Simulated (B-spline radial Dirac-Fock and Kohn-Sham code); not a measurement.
# Binding energies of No⁹⁶⁺ at several levels of theory

System: No⁹⁶⁺, configuration [He] 2s2 2p2.

The density-functional columns are spherical, spin-unpolarised Dirac-Kohn-Sham results without Breit or QED terms: −ε is minus the orbital energy of the initial state and ΔSCF the difference of two total energies. The reference in the last column comes from Dirac-Fock (average of configuration) total-energy differences with a finite nucleus, the Breit interaction including its frequency dependence, and self-energy and vacuum-polarisation corrections. All numbers are from an atomic code on a B-spline grid, in eV; a selection of levels is shown. The Kohn-Sham columns are given as differences from the reference. For the 1s level of heavy atoms much of the gap between ΔSCF and the reference is the Breit and QED part, -945.7 eV here; for other levels the error of the functional can be larger.

| level | LDA −ε − DF | LDA ΔSCF − DF | Dirac-Fock |
| --- | --- | --- | --- |
| 1s | -33.5 | +980.5 | 162916.7 |
| 2s | -107.2 | +142.6 | 41069.0 |
| 2p | -183.9 | +81.1 | 36052.9 |

Values without a named source are computed, but for edge energies of neutral atoms, which are taken from tables.
